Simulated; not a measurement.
Geometry optimisation, DFT PBE, scalar-relativistic, plane waves, PAW.

Input:

```yaml
crystal:
  lattice:
    - [10.04, 0.0, 0.0]
    - [-5.02, 8.694895, 0.0]
    - [0.0, 0.0, 12.0]
  atoms:
    - { symbol: B, position: [0.0, 0.0, 0.0833333] }
    - { symbol: "N", position: [0.1666667, 0.0833333, 0.0833333] }
    - { symbol: B, position: [0.0, 0.25, 0.0833333] }
    - { symbol: "N", position: [0.1666667, 0.3333333, 0.0833333] }
    - { symbol: B, position: [0.0, 0.5, 0.0833333] }
    - { symbol: "N", position: [0.1666667, 0.5833333, 0.0833333] }
    - { symbol: B, position: [0.0, 0.75, 0.0833333] }
    - { symbol: "N", position: [0.1666667, 0.8333333, 0.0833333] }
    - { symbol: B, position: [0.25, 0.0, 0.0833333] }
    - { symbol: "N", position: [0.4166667, 0.0833333, 0.0833333] }
    - { symbol: B, position: [0.25, 0.25, 0.0833333] }
    - { symbol: "N", position: [0.4166667, 0.3333333, 0.0833333] }
    - { symbol: B, position: [0.25, 0.5, 0.0833333] }
    - { symbol: "N", position: [0.4166667, 0.5833333, 0.0833333] }
    - { symbol: B, position: [0.25, 0.75, 0.0833333] }
    - { symbol: "N", position: [0.4166667, 0.8333333, 0.0833333] }
    - { symbol: B, position: [0.5, 0.0, 0.0833333] }
    - { symbol: "N", position: [0.6666667, 0.0833333, 0.0833333] }
    - { symbol: B, position: [0.5, 0.25, 0.0833333] }
    - { symbol: "N", position: [0.6666667, 0.3333333, 0.0833333] }
    - { symbol: B, position: [0.5, 0.5, 0.0833333] }
    - { symbol: "N", position: [0.6666667, 0.5833333, 0.0833333] }
    - { symbol: B, position: [0.5, 0.75, 0.0833333] }
    - { symbol: "N", position: [0.6666667, 0.8333333, 0.0833333] }
    - { symbol: B, position: [0.75, 0.0, 0.0833333] }
    - { symbol: "N", position: [0.9166667, 0.0833333, 0.0833333] }
    - { symbol: B, position: [0.75, 0.25, 0.0833333] }
    - { symbol: "N", position: [0.9166667, 0.3333333, 0.0833333] }
    - { symbol: B, position: [0.75, 0.5, 0.0833333] }
    - { symbol: "N", position: [0.9166667, 0.5833333, 0.0833333] }
    - { symbol: B, position: [0.75, 0.75, 0.0833333] }
    - { symbol: "N", position: [0.9166667, 0.8333333, 0.0833333] }
    - { symbol: B, position: [0.626698, 0.0163818, 0.205], spin: 1.0 }
magnetization:
  spin_polarized: true
basis:
  ecutwfc: 420.0
kpoints:
  mp_grid: { grid: [2, 2, 1] }
hamiltonian:
  xc: pbe
scf:
  occupations: { method: gaussian, width: 0.05 }
  lower_state_search: "off"
relax:
  f_tol: 0.03
  max_steps: 60
  adjacent_minimum: "off"
```

Run as:

```bash
$ dft run input.yaml --threads 4 --pin off --max-ram 10240MiB --backend cpu --events-out ev --progress --plain --runs-dir out
```

Task: Where does it end, and by what steps?

Result: It converged. Limits of this set-up: slab without dipole correction. After 12 steps the energy has fallen by 0.607 eV; B33 moved furthest, 0.58 Å.

```
step  energy less start (eV)  largest force component (eV/Å)  accepted
   0                  0.0000                           2.192       yes
   1                 -0.4159                           1.069       yes
   2                 -0.4700                           0.230       yes
   3                 -0.4635                           0.709        no
   4                 -0.4996                           0.265       yes
   5                 -0.5353                           0.395       yes
   6                 -0.5832                           0.327       yes
   7                 -0.5815                           0.497        no
   8                 -0.5994                           0.190       yes
   9                 -0.6022                           0.258       yes
  10                 -0.6042                           0.202       yes
  11                 -0.6012                           0.235        no
  12                 -0.6073                           0.023       yes
```

```xyz
33
Lattice="10.0400 0.0000 0.0000 -5.0200 8.6949 0.0000 0.0000 0.0000 12.0000" Properties=species:S:1:pos:R:3
B 0.018 -0.014 0.915
N 1.262 0.714 0.906
B -1.239 2.166 0.919
N 0.009 2.887 0.891
B -2.499 4.346 0.916
N -1.247 5.058 0.905
B -3.753 6.512 0.951
N -2.505 7.233 0.990
B 2.516 -0.009 0.992
N 3.751 0.719 1.092
B 1.265 2.161 0.906
N 2.518 2.887 0.928
B 0.008 4.337 0.905
N 1.264 5.060 0.926
B -1.246 6.506 0.990
N 0.002 7.212 1.089
B 4.970 -0.046 1.407
N 6.318 0.733 1.255
B 3.763 2.152 1.022
N 5.031 2.886 1.033
B 2.518 4.335 0.932
N 3.774 5.061 0.953
B 1.250 6.506 1.019
N 2.519 7.237 1.031
B 7.581 -0.024 1.048
N 8.801 0.714 0.929
B 6.294 2.205 1.049
N 7.544 2.893 0.931
B 5.029 4.340 0.969
N 6.283 5.060 0.941
B 3.777 6.508 0.968
N 5.028 7.234 0.940
B 5.926 0.503 2.810
```

Time of the run: 100 s on 4 threads of Intel(R) Xeon(R) 6975P-C (Granite Rapids), with other jobs on the host, peak memory 2.6 GiB.
